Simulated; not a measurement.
All-electron atom: Ac6+ in [Xe] 4f14 5d10 6s1 6p(1/2: 2, 3/2: 2) (not the ground configuration).

Method: Dirac Kohn-Sham, BLYP, spin-unpolarised, spherical densities, finite nucleus; Fermi nuclear charge, rms radius 5.6697 fm; computed with a radial shooting solver on a logarithmic mesh with Libxc functionals.

Energy parts (eV):
total: -701137.67
kinetic: 843430.08
electron-nucleus: -1790375.70
Hartree: 258038.60
exchange-correlation: -12230.64

Orbitals (lengths in bohr, moments of r in powers of bohr; r(90%) holds 90 % of the orbital's charge):
\begin{tabular}{lrrrrrr}
orbital & occ. & eigenvalue (eV) & <r^4> & <1/r> & r(90%) & small-component weight \\ \hline
1s1/2 & 2 & -106832.3 & 2.337e-07 & 115.6 & 0.0265 & 1.18e-01 \\
2s1/2 & 2 & -19756.77 & 0.00003223 & 29.03 & 0.0938 & 2.76e-02 \\
2p1/2 & 2 & -19048.88 & 0.00001858 & 29.00 & 0.0815 & 2.78e-02 \\
2p3/2 & 4 & -15798.52 & 0.00003334 & 21.93 & 0.0945 & 2.38e-02 \\
3s1/2 & 2 & -4974.675 & 0.001150 & 10.60 & 0.228 & 9.42e-03 \\
3p1/2 & 2 & -4649.565 & 0.0009798 & 10.51 & 0.220 & 9.39e-03 \\
3p3/2 & 4 & -3907.423 & 0.001502 & 8.649 & 0.244 & 8.22e-03 \\
3d3/2 & 4 & -3380.120 & 0.0009598 & 8.553 & 0.219 & 8.11e-03 \\
3d5/2 & 6 & -3226.970 & 0.001086 & 8.164 & 0.226 & 7.81e-03 \\
4s1/2 & 2 & -1284.383 & 0.02383 & 4.535 & 0.484 & 3.37e-03 \\
4p1/2 & 2 & -1138.787 & 0.02447 & 4.428 & 0.488 & 3.27e-03 \\
4p3/2 & 4 & -948.6112 & 0.03629 & 3.785 & 0.538 & 2.82e-03 \\
4d3/2 & 4 & -713.2296 & 0.03905 & 3.601 & 0.550 & 2.61e-03 \\
4d5/2 & 6 & -677.9615 & 0.04364 & 3.465 & 0.566 & 2.50e-03 \\
4f5/2 & 6 & -369.4829 & 0.05040 & 3.181 & 0.586 & 2.16e-03 \\
4f7/2 & 8 & -360.5963 & 0.05326 & 3.130 & 0.594 & 2.11e-03 \\
5s1/2 & 2 & -325.7302 & 0.4569 & 1.984 & 1.01 & 1.04e-03 \\
5p1/2 & 2 & -270.7177 & 0.5604 & 1.873 & 1.06 & 9.50e-04 \\
5p3/2 & 4 & -227.7726 & 0.8366 & 1.639 & 1.18 & 8.03e-04 \\
5d3/2 & 4 & -147.0048 & 1.488 & 1.415 & 1.36 & 6.22e-04 \\
5d5/2 & 6 & -140.6982 & 1.672 & 1.367 & 1.40 & 5.91e-04 \\
6s1/2 & 1 & -99.7933 & 9.262 & 0.8714 & 2.14 & 2.75e-04 \\
6p1/2 & 2 & -82.9614 & 13.37 & 0.7908 & 2.35 & 2.33e-04 \\
6p3/2 & 2 & -74.3221 & 19.19 & 0.7095 & 2.57 & 1.99e-04 \\
\end{tabular}

The highest occupied level is 6p3/2 at -74.322 eV. The electron density at the nucleus is 4.847e+06 e/bohr^3. Summed over all electrons, <r^2> = 37.58 bohr^2, which gives a Langevin (diamagnetic) susceptibility term of -29.8 x 10^-6 cm^3/mol. The density falls to 0.001 e/bohr^3 at r = 3.27 bohr.

Run time: the calculation behind this took 0.18 s on one thread (processor not recorded).
